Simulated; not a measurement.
Trial structure: WO2Cl2, start shape: square pyramidal with the centre at the apex.

```xyz
5

W     -0.1037    -0.1037     0.7720
Cl     2.2250    -0.1037    -0.3139
Cl    -0.1037     2.2250    -0.3139
O     -1.9138    -0.1037    -0.0721
O     -0.1037    -1.9138    -0.0721
```
Charge 0, spin multiplicity 1.

The numbers are results of B3LYP (VWN5)/def2-TZVP with def2 ECPs, restricted, not measurements.

After 9 energy evaluations the energy has fallen by 425.2 kJ/mol and the intended bonds are there, in a shape that is four-coordinate with largest angles of 160° and 160°, trans Cl/O, Cl/O. The end point (Cs): first-order saddle, 243i cm⁻¹. The lowest imaginary mode moves mainly O4, O5. The symmetry of the start probably held the run here.
Displaced along the imaginary mode, the structure relaxes by a further 394.7 kJ/mol and now the bonds are those of the previous point, in a shape that is tetrahedral (now against before: Cl–W 2.27 against 2.41 Å; sorted bond angles differing by up to 51°). The end point (C2v): minimum.

Final geometry:
```xyz
5

W     -0.0738    -0.0595     0.0114
Cl     2.0105    -0.2121     0.9066
Cl    -0.3959     1.8463    -1.1858
O     -1.2269    -0.1336     1.2645
O     -0.3488    -1.4060    -0.9968
```

Spin–orbit coupling is left out, which matters for heavy atoms. Bonds are judged by distance (1.2 times the sum of covalent radii, 1.32 for bridging hydrogen, 1.5 where pieces are held stiffly; atoms across a flat four-ring of two O, N, S or halogen bridges, and doubly bridged s-block atoms, are not joined).
